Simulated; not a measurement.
Consider the formal exchange of groups at the Si–C bond: `O=CC(O)[SiH2]O` + `COB(F)F` → `O[SiH2]B(F)F` + `COC(O)C=O`.

Computed with an electronic-structure code on PBE0-D4/def2-TZVP structures; ΔE is electronic, products minus reactants. CCSD(T)/CBS is the MP2 limit (def2-TZVPP, def2-QZVPP) plus CCSD(T) − MP2 in def2-TZVPP, frozen cores. Functionals use def2-TZVPP. B3LYP here is the variant with VWN-RPA as its local correlation; programs differ in this. Each species was taken in one conformer, which may not be the lowest.

```
             level  ΔE (kJ/mol)  difference from CCSD(T)/CBS
            PBE-D4        192.6                         -6.4
         r2SCAN-D4        205.9                          6.9
           PBE0-D4        196.7                         -2.3
          B3LYP-D4        200.8                          1.8
           ωB97X-V        189.9                         -9.1
           ωB97M-V        200.4                          1.4
            B2PLYP        200.4                          1.4
            r2SCAN        205.4                          6.4
              PBE0        194.9                         -4.1
             B3LYP        197.3                         -1.7
     HF/def2-TZVPP        197.8                         -1.2
   CCSD/def2-TZVPP        196.5                         -2.5
CCSD(T)/def2-TZVPP        195.8                         -3.2
     HF/def2-QZVPP        198.8                         -0.2
     MP2/CBS(def2)        209.9                         10.9
    CCSD/CBS(def2)        199.7                          0.7
       CCSD(T)/CBS        199.0                            0
```

Largest T1 diagnostic among the species: 0.014.

From PBE to PBE0 (25 % exact exchange), in def2-TZVPP and without D4, ΔE moves by +4.4 kJ/mol. The D4 term adds +3.5 kJ/mol with B3LYP and +1.8 kJ/mol with PBE0; it sums over pairs of atoms, weighted by their polarisabilities, and B3LYP, whose exchange is more repulsive, gets the larger term.

CCSD(T)/CBS has its own doubt, a few kJ/mol and more with outer-core shells, so smaller differences from it don't rank the levels.

Wall-clock times of runs on species here (8 to 12 atoms): PBE-D4/def2-TZVPP single point (4 runs), 1.1 to 3 s each; B3LYP-D4/def2-TZVPP single point (4 runs), 2.2 to 5 s each; wB97X-V/def2-TZVPP single point (4 runs), 3.3 to 8.5 s each; wB97M-V/def2-TZVPP single point (4 runs), 4.4 to 12 s each; PBE0-D4/def2-TZVP relaxation (4 runs), 24 to 49 s each; CCSD(T)/def2-TZVPP single point (4 runs), 95 s to 5.2 min each. They ran on 2 to 4 threads of various AMD EPYC and Arm Neoverse processors (where recorded). Some hosts were shared, and the program was a development build.
